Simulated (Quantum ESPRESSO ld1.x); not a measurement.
The numbers below are computed, except where a source is named.
Question: Np+, configuration [Rn] 5f5 6d1 (not the ground configuration). Level of theory: Dirac Kohn-Sham, PW86 exchange with PBE correlation, spin-unpolarised, spherical densities, point nucleus; open shells fill j = l - 1/2 first (ld1.x of Quantum ESPRESSO 7.5). Some entries of the table are withheld. Estimate them.

orbital  occ.  eigenvalue (eV)  r(max) (bohr)  <r> (bohr)
1s1/2       2          -118954       0.007949     0.01341
2s1/2       2         -22304.2        0.04770     0.05554
2p1/2       2         -21504.2        0.03397     0.04493
2p3/2       4         -17461.8        0.04303     0.05531
3s1/2       2         -5651.19         0.1347      0.1447
3p1/2       2         -5289.38         0.1247         (1)
3p3/2       4         -4355.17         0.1426         (2)
3d3/2       4         -3788.88         0.1097      0.1332
3d5/2       6         -3600.73         0.1145      0.1387
4s1/2       2         -1450.95         0.2998      0.3142
4p1/2       2         -1287.60         0.2958      0.3125
4p3/2       4         -1042.96         0.3304      0.3491
4d3/2       4         -784.870         0.3181      0.3456
4d5/2       6         -740.064         0.3280      0.3565
4f5/2       6         -401.161         0.2788      0.3449
4f7/2       8         -389.376         0.2831      0.3502
5s1/2       2         -324.330         0.6222      0.6542
5p1/2       2         -260.697         0.6400      0.6802
5p3/2       4         -202.517         0.7115      0.7590
5d3/2       4         -109.764         0.7671      0.8489
5d5/2       6         -101.133         0.7903      0.8769
6s1/2       2         -51.2925          1.329       1.458
6p1/2       2         -33.2791          1.455       1.644
6p3/2       4         -24.3461          1.660       1.904
7s1/2       0          -8.3437          3.405       3.883
6d3/2       1          -6.4409          2.420       3.140
5f5/2       5          -6.3096          1.023       1.512
6d5/2       0          -5.9823          2.557       3.314
5f7/2       0          -5.4550          1.045       1.592
7p1/2       0              (3)          4.187       4.835
7p3/2       0              (4)          4.815       5.499

Answer: 
(1) 3p1/2 <r> (bohr): 0.1359
(2) 3p3/2 <r> (bohr): 0.1545
(3) 7p1/2 eigenvalue (eV): -5.3271
(4) 7p3/2 eigenvalue (eV): -4.4927

Cost: the calculation behind this took 1.8 s of wall time on one thread (processor not recorded).
